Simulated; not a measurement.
Start from `[SiH3]C[CH2][GaH2]` and change one atom or group to get `[SiH3]CC[AsH2]`.

PBE0-D4/def2-TZVP geometries, multiplicity 1. Each molecule was computed in one conformer, which needn't be the lowest.

Scalar relativity is left out up to krypton.

```tsv
property	`[SiH3]C[CH2][GaH2]`
LUMO energy (B3LYP/def2-TZVPP) / eV	-1.20
HOMO energy (PBE/def2-TZVPP) / eV	-6.24
size of the dipole moment (PBE/def2-TZVPP) / D	1.75
HOMO energy (PBE0/def2-TZVPP) / eV	-7.41
LUMO energy (PBE0/def2-TZVPP) / eV	-0.99
LUMO energy (ωB97M-V/def2-TZVPP) / eV	0.73
```

(1) Give the same properties after the change, and the shifts. (Estimate.)

Results:

(1) Computed: 
| property | `[SiH3]CC[AsH2]` | shift |
| --- | --- | --- |
| LUMO energy (B3LYP/def2-TZVPP) / eV | -0.04 | 1.16 |
| HOMO energy (PBE/def2-TZVPP) / eV | -5.99 | 0.25 |
| size of the dipole moment (PBE/def2-TZVPP) / D | 0.34 | -1.41 |
| HOMO energy (PBE0/def2-TZVPP) / eV | -7.06 | 0.35 |
| LUMO energy (PBE0/def2-TZVPP) / eV | 0.20 | 1.19 |
| LUMO energy (ωB97M-V/def2-TZVPP) / eV | 1.85 | 1.12 |

With PBE0 the HOMO rises by 0.35 eV and the LUMO rises by 1.19 eV, so the gap widens by about 0.84 eV. PBE moves the HOMO by 0.25 eV and ωB97M-V by 0.42 eV. Dipoles are sizes alone; their direction can turn.

B3LYP here is the variant with VWN-RPA as its local correlation; programs differ in this.

Positive LUMOs are unbound, so they and the gaps depend on the basis.

Wall times of runs on species here (13 atoms): PBE0-D4/def2-TZVPP single point (2 runs), 4.2 to 4.8 s each; B97M-V/def2-TZVPP single point, 14 s; wB97M-V/def2-TZVPP single point (2 runs), 17 s each; PBE0-D4/def2-TZVP relaxation (2 runs), 37 to 65 s each; PBE0-D4/def2-TZVP vibrational analysis, 3.8 min. They ran on 4 threads of Arm Neoverse V1. The hosts were shared, and the program was a development build.
